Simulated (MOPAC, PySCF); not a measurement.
CH$_{4}$OSi$_{2}$, SMILES `[SiH2]=[Si]1CO1`, neutral singlet in the gas phase. 

Cartesian coordinates (Å):
```xyz
8

Si     2.0867     0.7710    -0.0720
Si     0.0432    -0.1214     0.3095
C     -1.6993    -0.3421    -0.1827
O     -1.3274     0.3379     1.1038
H      2.7000    -0.4572    -0.6798
H      2.6193     0.7592     1.3305
H     -2.2243    -1.2779    -0.0213
H     -2.1983     0.3305    -0.8732
```
Charge 0, spin multiplicity 1.

All levels are single points at this geometry (B3LYP-D3(BJ)/def2-TZVP); Pople sets use spherical d functions. Orbital energies aren't observables, and empty levels follow the basis.

B3LYP/LANL2DZ in PySCF gives dipole (D) = 2.05.

Q: Estimate the dipole (D) from each of these levels: TPSSh-D3(BJ)/def2-TZVP in PySCF; B3LYP/3-21G in PySCF; B3LYP/6-311+G** in PySCF; B3LYP/6-31G* in PySCF; M06-2X/6-31G* in PySCF; PBE/6-31G* in PySCF; SVWN5/6-31G* in PySCF; PM7 in MOPAC.

A: 
```csv
level,dipole (D)
TPSSh-D3(BJ)/def2-TZVP in PySCF,1.54
B3LYP/3-21G in PySCF,1.84
B3LYP/6-311+G** in PySCF,1.69
B3LYP/6-31G* in PySCF,1.73
M06-2X/6-31G* in PySCF,1.79
PBE/6-31G* in PySCF,1.64
SVWN5/6-31G* in PySCF,1.63
PM7 in MOPAC,4.37
```
